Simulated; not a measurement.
Values are calculated unless marked as measured or tabulated.
All-electron atom: the nobelium ion No45+ in [Kr] 4d10 4f11.

Code: a radial shooting solver on a logarithmic mesh with Libxc functionals. Model: scalar-relativistic Kohn-Sham, BLYP, spin-polarised, spherical densities, finite nucleus; open shells are filled with parallel spins first (spin-orbit coupling, left out, can overturn this in heavy ions); Fermi nuclear charge, rms radius 5.9 fm (estimated from 0.836 A^(1/3) + 0.57 fm).

Energy parts (hartree):
| part | energy |
|---|---|
| total | -35355.4403 |
| kinetic | 43936.5110 |
| electron-nucleus | -87604.5218 |
| Hartree | 8811.0039 |
| exchange-correlation | -498.4334 |

Orbitals (lengths in bohr, moments of r in powers of bohr; <r^-3> diverges for s and p1/2; r(max) is where P^2 peaks):
| orbital | occ. | eigenvalue (hartree) | <1/r> | <r> | r(max) | <r^-3> |
|---|---|---|---|---|---|---|
| 1s up | 1 | -5578.150 | 149.8 | 0.01161 | 0.006633 | - |
| 1s down | 1 | -5578.151 | 149.8 | 0.01161 | 0.006633 | - |
| 2s up | 1 | -1140.535 | 35.41 | 0.04868 | 0.04083 | - |
| 2s down | 1 | -1140.528 | 35.41 | 0.04868 | 0.04083 | - |
| 2p up | 3 | -921.6616 | 27.64 | 0.04689 | 0.03611 | 74810 |
| 2p down | 3 | -921.6546 | 27.64 | 0.04689 | 0.03611 | 74810 |
| 3s up | 1 | -345.1207 | 12.93 | 0.1258 | 0.1164 | - |
| 3s down | 1 | -344.9482 | 12.93 | 0.1257 | 0.1164 | - |
| 3p up | 3 | -285.5927 | 10.79 | 0.1323 | 0.1219 | 19050 |
| 3p down | 3 | -285.4012 | 10.80 | 0.1323 | 0.1218 | 19070 |
| 3d up | 5 | -242.2892 | 9.872 | 0.1210 | 0.1001 | 1904 |
| 3d down | 5 | -242.1384 | 9.877 | 0.1209 | 0.1001 | 1906 |
| 4s up | 1 | -137.1456 | 5.803 | 0.2646 | 0.2554 | - |
| 4s down | 1 | -136.8892 | 5.798 | 0.2647 | 0.2554 | - |
| 4p up | 3 | -117.1292 | 4.988 | 0.2868 | 0.2766 | 5649 |
| 4p down | 3 | -116.8966 | 4.983 | 0.2870 | 0.2767 | 5637 |
| 4d up | 5 | -100.3209 | 4.544 | 0.2917 | 0.2766 | 539.2 |
| 4d down | 5 | -100.0909 | 4.539 | 0.2920 | 0.2767 | 537.6 |
| 4f up | 7 | -84.25969 | 4.241 | 0.2737 | 0.2316 | 130.0 |
| 4f down | 4 | -83.98786 | 4.237 | 0.2740 | 0.2318 | 129.8 |
| 5s up | 0 | -71.59304 | 3.046 | 0.4854 | 0.4869 | - |
| 5s down | 0 | -71.46882 | 3.042 | 0.4859 | 0.4873 | - |
| 5p up | 0 | -63.60123 | 2.700 | 0.5266 | 0.5305 | 2113 |
| 5p down | 0 | -63.49539 | 2.695 | 0.5273 | 0.5311 | 2105 |

The highest occupied level is 4f down at -2285.4 eV. Summed over all electrons, <r^2> = 2.986 bohr^2, which gives a Langevin (diamagnetic) susceptibility term of -2.37 x 10^-6 cm^3/mol. For comparison, the ionisation energy in NIST's Atomic Spectra Database is 2200 eV (theoretical). In exact Kohn-Sham theory the highest level is minus the ionisation energy, but local and semilocal functionals leave it too shallow, through self-interaction and a potential that decays too fast; potentials with the right tail come closer.

Run time: the calculation behind this took 0.29 s of wall time on one thread (processor not recorded).
